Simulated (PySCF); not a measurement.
Isomers of C5H14SSi, mass 134.059 u with the commonest isotopes. Computed with PBE0/pcSseg-1 in PySCF (dipole) on a GFN2-xTB geometry, gas phase. One conformer each, none proved a minimum here; rigid rotors.

Task: Order these by rotational constant B, largest first.
A. `[CH3:1][SiH2:2][CH2:3][C@H:4]([CH3:5])[CH2:6][SH:7]` with C1–Si2–C3–C4 -48°, Si2–C3–C4–C5 -63°, C3–C4–C6–S7 -173°, C4–C6–S7–H 61°
B. `[CH3:1][CH2:2][C@H:3]([CH2:4][SiH3:5])[S:6][CH3:7]` with C1–C2–C3–C4 -175°, C2–C3–C4–Si5 74°, C2–C3–S6–C7 64°
C. `[CH3:1][CH2:2][SiH:3]([CH2:4][CH3:5])[S:6][CH3:7]` with C1–C2–Si3–C4 -56°, C2–Si3–C4–C5 -174°, C2–Si3–S6–C7 -55°
D. `[CH3:1][C:2]([CH3:3])([CH3:4])[CH2:5][S:6][SiH3:7]` with C2–C5–S6–Si7 180°
E. `[CH3:1][CH2:2][S:3][CH2:4][CH2:5][CH2:6][SiH3:7]` with C1–C2–S3–C4 65°, C2–S3–C4–C5 65°, S3–C4–C5–C6 61°, C4–C5–C6–Si7 -176°

Result: C (1386 MHz), B (1019 MHz), D (844.0 MHz), E (706.4 MHz), A (679.8 MHz).

Task: Order these by out-of-plane moment Σ m c² = (Ia + Ib − Ic)/2, smallest first.
A. `[CH3:1][SiH2:2][CH2:3][C@H:4]([CH3:5])[CH2:6][SH:7]` with C1–Si2–C3–C4 -48°, Si2–C3–C4–C5 -63°, C3–C4–C6–S7 -173°, C4–C6–S7–H 61°
B. `[CH3:1][CH2:2][S:3][CH2:4][CH2:5][CH2:6][SiH3:7]` with C1–C2–S3–C4 65°, C2–S3–C4–C5 65°, S3–C4–C5–C6 61°, C4–C5–C6–Si7 -176°
C. `[CH3:1][CH2:2][SiH:3]([CH2:4][CH3:5])[S:6][CH3:7]` with C1–C2–Si3–C4 -56°, C2–Si3–C4–C5 -174°, C2–Si3–S6–C7 -55°
D. `[CH3:1][CH2:2][C@H:3]([CH2:4][SiH3:5])[S:6][CH3:7]` with C1–C2–C3–C4 -175°, C2–C3–C4–Si5 74°, C2–C3–S6–C7 64°

Result: C (21.97 u·Å²), D (47.45 u·Å²), A (59.30 u·Å²), B (61.34 u·Å²).

Task: Order these by rotational constant A, smallest first.
A. `[CH3:1][CH2:2][C@H:3]([CH2:4][SiH3:5])[S:6][CH3:7]` with C1–C2–C3–C4 -175°, C2–C3–C4–Si5 74°, C2–C3–S6–C7 64°
B. `[CH3:1][CH2:2][SiH:3]([CH2:4][CH3:5])[S:6][CH3:7]` with C1–C2–Si3–C4 -56°, C2–Si3–C4–C5 -174°, C2–Si3–S6–C7 -55°
C. `[CH3:1][CH2:2][S:3][CH2:4][CH2:5][CH2:6][SiH3:7]` with C1–C2–S3–C4 65°, C2–S3–C4–C5 65°, S3–C4–C5–C6 61°, C4–C5–C6–Si7 -176°
D. `[CH3:1][SiH2:2][CH2:3][C@H:4]([CH3:5])[CH2:6][SH:7]` with C1–Si2–C3–C4 -48°, Si2–C3–C4–C5 -63°, C3–C4–C6–S7 -173°, C4–C6–S7–H 61°
E. `[CH3:1][C:2]([CH3:3])([CH3:4])[CH2:5][S:6][SiH3:7]` with C2–C5–S6–Si7 180°

Result: B (1676 MHz), A (2248 MHz), C (3167 MHz), E (3523 MHz), D (3689 MHz).

```json
{"SMILES": "CC[C@H](C[SiH3])SC", "point group": "C1", "Ia (u·Å²)": "224.85", "Ib (u·Å²)": "495.94", "Ic (u·Å²)": "625.90", "κ": "-0.71", "μa (D)": "0.37", "μb (D)": "0.12", "μc (D)": "1.51"}
{"SMILES": "C[SiH2]C[C@H](C)CS", "point group": "C1", "Ia (u·Å²)": "137.00", "Ib (u·Å²)": "743.45", "Ic (u·Å²)": "761.85", "κ": "-0.99", "μa (D)": "1.27", "μb (D)": "0.34", "μc (D)": "0.79"}
{"SMILES": "CCSCCC[SiH3]", "point group": "C1", "Ia (u·Å²)": "159.56", "Ib (u·Å²)": "715.45", "Ic (u·Å²)": "752.33", "κ": "-0.97", "μa (D)": "0.27", "μb (D)": "0.91", "μc (D)": "1.14"}
{"SMILES": "CC(C)(C)CS[SiH3]", "point group": "Cs", "Ia (u·Å²)": "143.43", "Ib (u·Å²)": "598.80", "Ic (u·Å²)": "623.36", "κ": "-0.98", "μa (D)": "0.35", "μb (D)": "1.48", "μc (D)": "0.00"}
{"SMILES": "CC[SiH](CC)SC", "point group": "C1", "Ia (u·Å²)": "301.46", "Ib (u·Å²)": "364.59", "Ic (u·Å²)": "622.11", "κ": "0.33", "μa (D)": "1.10", "μb (D)": "1.34", "μc (D)": "0.34"}
```

Timing: 5 timed runs behind this (PBE0/pcSseg-1 NMR shielding; inputs of 21 atoms) took 29 s to 1.9 min of wall time each (median 55 s), on one thread of various Arm Neoverse and Intel Xeon processors. The hosts were shared, so the times are rough.
